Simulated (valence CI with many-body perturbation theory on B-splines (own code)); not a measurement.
Ts CV: electric-dipole lines

Level of theory: valence CI with perturbative core correlation (CI+MBPT): three valence electrons over a frozen Dirac-Fock core [Ne], radial functions for each j: 11 s, 11 p, 9 d, 7 f, 5 g, 2 h, 1 i, with the one-electron correlation potential Σ1, the two-electron term Σ2, the three-electron term Σ3, Breit, model QED; selected CI, second order for the rest (own B-spline code, finite nucleus).

No measured spectrum was set against this ion. As an estimate, large intervals hold to a few tenths of a per cent, small ones and those within an open d or f shell to about a per cent. The start configuration was taken from a lighter ion of the sequence.

Lines 201 to 250 of 264 in falling wavelength, among levels below 731.81 Ry, chosen from the strongest by gf and those to the six lowest levels. Wavelengths and rates use the calculated energies. Electric multipoles are in the length gauge, E1 and E2 with the static RPA response of the core. Weak lines are less certain than strong ones. Lines between different terms over intervals too small for the method are left out, as are lines whose strength nearly cancels. The highest levels of a list are the least certain.

Levels are named by their leading jj configuration (3d3/2^4 stands for four electrons in 3d with j = 3/2), which in mixed levels can hold well under half, so a name can repeat and another be missing. Letters in brackets count levels of one name in rising energy.

```
λ vac (Å)                          Upper                       Lower   A (s⁻¹)  S (a.u.)
    2.827             (3s 3d3/2^2) J=5/2       (3p1/2^2 3p3/2) J=3/2  1.13e+13  7.56e-04
    2.826     (3s 3p3/2 3d3/2) J=5/2 [b]      (3s 3p1/2 3p3/2) J=5/2  6.16e+13  4.12e-03
    2.826             (3s 3d3/2^2) J=3/2  (3s 3p1/2 3d3/2) J=3/2 [a]  6.61e+13  2.94e-03
    2.814     (3s 3p3/2 3d3/2) J=3/2 [b]  (3s 3p1/2 3p3/2) J=3/2 [a]  9.53e+12  4.20e-04
    2.807             (3s 3d3/2^2) J=5/2  (3s 3p1/2 3d3/2) J=3/2 [a]  9.64e+12  6.32e-04
    2.805     (3s 3p3/2 3d3/2) J=5/2 [b]  (3s 3p1/2 3p3/2) J=3/2 [a]  2.34e+12  1.53e-04
    2.794     (3s 3p3/2 3d3/2) J=1/2 [b]  (3s 3p1/2 3p3/2) J=3/2 [a]  2.90e+11  6.24e-06
    2.532  (3p1/2 3p3/2 3d3/2) J=5/2 [a]          (3s^2 3p3/2) J=3/2  4.44e+10  2.14e-06
    2.524  (3p1/2 3p3/2 3d3/2) J=3/2 [a]          (3s^2 3p3/2) J=3/2  4.15e+09  1.32e-07
    2.509     (3s 3p3/2 3d5/2) J=5/2 [a]  (3s 3p1/2 3p3/2) J=3/2 [b]  4.44e+11  2.08e-05
    2.507          (3p1/2 3d3/2^2) J=5/2  (3s 3p1/2 3p3/2) J=3/2 [b]  2.81e+11  1.31e-05
    2.503          (3p1/2^2 3d3/2) J=3/2          (3s^2 3p1/2) J=1/2  2.03e+11  6.30e-06
    2.497     (3s 3p3/2 3d5/2) J=3/2 [a]  (3s 3p1/2 3p3/2) J=3/2 [b]  7.15e+11  2.20e-05
    2.494     (3s 3p3/2 3d5/2) J=5/2 [a]      (3s 3p1/2 3p3/2) J=5/2  1.09e+12  5.02e-05
    2.493  (3p1/2 3p3/2 3d3/2) J=3/2 [b]          (3s^2 3p3/2) J=3/2  1.04e+11  3.19e-06
    2.493  (3p1/2 3p3/2 3d3/2) J=5/2 [b]          (3s^2 3p3/2) J=3/2  3.29e+11  1.51e-05
    2.492          (3p1/2 3d3/2^2) J=5/2      (3s 3p1/2 3p3/2) J=5/2  3.91e+10  1.79e-06
    2.488  (3p1/2 3p3/2 3d3/2) J=1/2 [b]          (3s^2 3p3/2) J=3/2  1.36e+11  2.07e-06
    2.487     (3s 3p3/2 3d5/2) J=7/2 [a]      (3s 3p1/2 3p3/2) J=5/2  7.13e+11  4.33e-05
    2.485         (3s 3p1/2 3d5/2) J=3/2          (3s 3p1/2^2) J=1/2  2.94e+12  8.91e-05
    2.482     (3s 3p3/2 3d5/2) J=3/2 [a]      (3s 3p1/2 3p3/2) J=5/2  1.94e+10  5.84e-07
    2.477         (3s 3p3/2 3d5/2) J=1/2  (3s 3p1/2 3p3/2) J=3/2 [b]  8.79e+11  1.32e-05
    2.477     (3s 3p3/2 3d5/2) J=5/2 [a]  (3s 3p1/2 3p3/2) J=3/2 [a]  7.76e+09  3.49e-07
    2.475          (3p1/2 3d3/2^2) J=5/2  (3s 3p1/2 3p3/2) J=3/2 [a]  2.71e+10  1.22e-06
    2.470             (3s 3d3/2^2) J=3/2          (3s^2 3p3/2) J=3/2  7.11e+10  2.12e-06
    2.469     (3s 3p3/2 3d5/2) J=7/2 [b]      (3s 3p1/2 3p3/2) J=5/2  1.01e+12  5.99e-05
    2.466     (3s 3p3/2 3d5/2) J=5/2 [b]  (3s 3p1/2 3p3/2) J=3/2 [b]  7.13e+11  3.17e-05
    2.465     (3s 3p3/2 3d5/2) J=3/2 [a]  (3s 3p1/2 3p3/2) J=3/2 [a]  4.56e+11  1.35e-05
    2.464          (3p1/2 3d3/2^2) J=1/2  (3s 3p1/2 3p3/2) J=3/2 [b]  3.81e+10  5.63e-07
    2.461          (3p1/2 3d3/2^2) J=3/2  (3s 3p1/2 3p3/2) J=3/2 [b]  1.66e+11  4.88e-06
    2.455             (3s 3d3/2^2) J=5/2          (3s^2 3p3/2) J=3/2  8.68e+10  3.81e-06
    2.453     (3s 3p3/2 3d5/2) J=3/2 [b]      (3s 3p1/2 3p3/2) J=5/2  5.98e+11  1.74e-05
    2.451     (3s 3p3/2 3d5/2) J=5/2 [b]      (3s 3p1/2 3p3/2) J=5/2  2.51e+11  1.09e-05
    2.446          (3p1/2 3d3/2^2) J=3/2      (3s 3p1/2 3p3/2) J=5/2  3.47e+09  1.00e-07
    2.439             (3s 3d3/2^2) J=1/2          (3s^2 3p3/2) J=3/2  4.47e+09  6.39e-08
    2.437     (3s 3p3/2 3d5/2) J=3/2 [b]  (3s 3p1/2 3p3/2) J=3/2 [a]  1.78e+10  5.08e-07
    2.435     (3s 3p3/2 3d5/2) J=5/2 [b]  (3s 3p1/2 3p3/2) J=3/2 [a]  1.79e+11  7.65e-06
    2.430          (3p1/2 3d3/2^2) J=3/2  (3s 3p1/2 3p3/2) J=3/2 [a]  3.24e+09  9.19e-08
    2.209  (3p1/2 3p3/2 3d5/2) J=5/2 [a]          (3s^2 3p3/2) J=3/2  2.00e+09  6.39e-08
    2.193      (3p1/2 3d3/2 3d5/2) J=3/2  (3s 3p1/2 3p3/2) J=3/2 [b]  3.80e+09  7.91e-08
    2.193      (3p1/2 3p3/2 3d5/2) J=1/2          (3s^2 3p3/2) J=3/2  7.14e+09  7.43e-08
    2.188      (3p1/2 3d3/2 3d5/2) J=7/2      (3s 3p1/2 3p3/2) J=5/2  2.02e+10  8.37e-07
    2.186     (3s 3d3/2 3d5/2) J=5/2 [a]          (3s^2 3p3/2) J=3/2  1.95e+09  6.02e-08
    2.181      (3p1/2 3d3/2 3d5/2) J=3/2      (3s 3p1/2 3p3/2) J=5/2  7.78e+09  1.59e-07
    2.173      (3p1/2 3d3/2 3d5/2) J=5/2  (3s 3p1/2 3p3/2) J=3/2 [a]  1.45e+10  4.41e-07
    2.168      (3p1/2 3d3/2 3d5/2) J=3/2  (3s 3p1/2 3p3/2) J=3/2 [a]  7.73e+09  1.56e-07
    2.167     (3s 3d3/2 3d5/2) J=5/2 [b]          (3s^2 3p3/2) J=3/2  1.82e+10  5.50e-07
    2.166      (3p1/2 3d3/2 3d5/2) J=1/2  (3s 3p1/2 3p3/2) J=3/2 [a]  3.78e+10  3.79e-07
    2.161     (3s 3d3/2 3d5/2) J=3/2 [b]          (3s^2 3p3/2) J=3/2  1.66e+10  3.30e-07
    2.156         (3s 3d3/2 3d5/2) J=1/2          (3s^2 3p3/2) J=3/2  6.44e+10  6.37e-07
```

Run time: the calculation behind this needed 1.8 min of wall time on one thread of Intel Xeon at 2.8 GHz (Skylake/Cascade Lake). The host was shared with other jobs.
